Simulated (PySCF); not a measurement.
The vertical singlet excitations below were computed for one of the candidates. The calculation used TDDFT wB97X-D/def2-SVPD, vertical, gas phase, core orbitals frozen in the response (PySCF 2.14.0, density-fitted response routines). Geometries: GFN2-xTB, one conformer each.

```json
{"state": "S1", "λ (nm)": "196.3", "f": "0.132"}
{"state": "S2", "λ (nm)": "191.5", "f": "0.0001"}
{"state": "S3", "λ (nm)": "170.8", "f": "0.013"}
{"state": "S4", "λ (nm)": "168.4", "f": "0.010"}
{"state": "S5", "λ (nm)": "163.7", "f": "0.0066"}
{"state": "S6", "λ (nm)": "155.6", "f": "0.0013"}
{"state": "S7", "λ (nm)": "153.8", "f": "0.600"}
{"state": "S8", "λ (nm)": "149.6", "f": "0.0079"}
```

Question: Which structure fits? All have the formula C5H7N3.
A. `CC1=NC=NN=C1C`
B. `C1=NNN=C1C1CC1`
C. `CC1=NC(C)=NN=C1`

Answer: B. Its S1, at 6.31 eV, is the highest among the candidates; the nearest of the others has S1 at 3.32 eV. S1 is HOMO→LUMO (93%). Löwdin shares by element: HOMO carbon 44% or more, nitrogen 18% or more (atoms not listed hold the other 38%); LUMO nitrogen 69%, carbon 11% or more (atoms not listed hold the other 20%). At the same level the other candidates give, for their lowest levels:
- `Cc1ncnnc1C`: 373 nm (f 0.005); 302 nm (f 0.000); 219 nm (f 0.010); 219 nm (f 0.103); 206 nm (f 0.000); T1 2.67 eV; HOMO -8.62, LUMO 0.01 eV
- `Cc1cnnc(C)n1`: 384 nm (f 0.004); 305 nm (f 0.000); 220 nm (f 0.109); 218 nm (f 0.002); 207 nm (f 0.000); T1 2.57 eV; HOMO -8.57, LUMO -0.01 eV

Shape of the structure used: `[cH:1]1[n:2][nH:3][n:4][c:5]1[CH:6]1[CH2:7][CH2:8]1`: N4–C5–C6–C7 -33°.
Triplets come from the Tamm–Dancoff approximation.

Timing: 3 timed runs behind this (TDDFT wB97X-D/def2-SVPD; inputs of 15 atoms) took 50 to 98 s of wall time each, on one thread of Arm Neoverse V1 (where recorded). Some hosts were shared with other jobs.
